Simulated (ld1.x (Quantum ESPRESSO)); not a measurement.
**Which change was made? (Bk, TM)**

berkelium (Bk), norm-conserving Troullier–Martins (Kleinman–Bylander form), made with ld1.x (Quantum ESPRESSO) 7.5 (LDA (PZ), scalar-relativistic). Core [Rn], reference 5f9 6d0 7s2 7p0. Waves: 7s (bound): rc 2.45 bohr; 7p (bound, empty): rc 3.85 bohr; 6d (bound, empty): rc 2.60 bohr; 5f (bound): rc 1.55 bohr. Local part: the f channel. Core correction: a·sin(br)/r model core inside 1.35 bohr.

Cutoffs, loose and tight: the cutoffs (Ry, on a coarse ladder) from which the occupation-weighted sum of valence levels, in a spherical-Bessel basis at the reference potential, stays within 10 and 1 mRy of its value at 400 Ry. They do not see the model core or the augmentation charge, which bear on the density cutoff. Test errors are all-electron minus pseudo excitation energies from the reference, over the configurations 5f9 6d0 7s1 7p0; 5f9 6d0 7s0 7p0; 5f8 6d0 7s0 7p0; 5f9 6d0 7s1.5 7p0; 5f10 6d0 7s0 7p0; 5f9 6d0.5 7s1.5 7p0; 5f8 6d0 7s2 7p0 (two spin-polarised tests are not counted in the largest error); variants that change the core or the reference have their own tests.

The base gives: outcome: generated; cutoff, loose: 120 Ry; cutoff, tight: 160 Ry; bound ghosts: s, p, d; largest test error (meV): -993.

Task: After one change the result is: outcome: generated; cutoff, loose: 100 Ry; cutoff, tight: 160 Ry; bound ghosts: s, p; largest test error (meV): -1009. Which change was it?
A. wave 7s (bound): rc 2.45 bohr becomes 7s (bound): rc 1.80 bohr
B. local potential the s channel
C. wave 5f (bound): rc 1.55 bohr becomes 5f (bound): rc 1.88 bohr

Result: C. The others give: wave 7s (bound): rc 2.45 bohr becomes 7s (bound): rc 1.80 bohr → outcome: failed: run_pseudo: Errors in PS-KS equation | local potential the s channel → outcome: generated; cutoff, loose: 120 Ry; cutoff, tight: 180 Ry; bound ghosts: none; largest test error (meV): -1506.

Time and hardware: 4 timed runs behind this (1 unconverged or failed) lasted 0.99 to 3.3 s of wall time each, on one thread (processor not recorded).
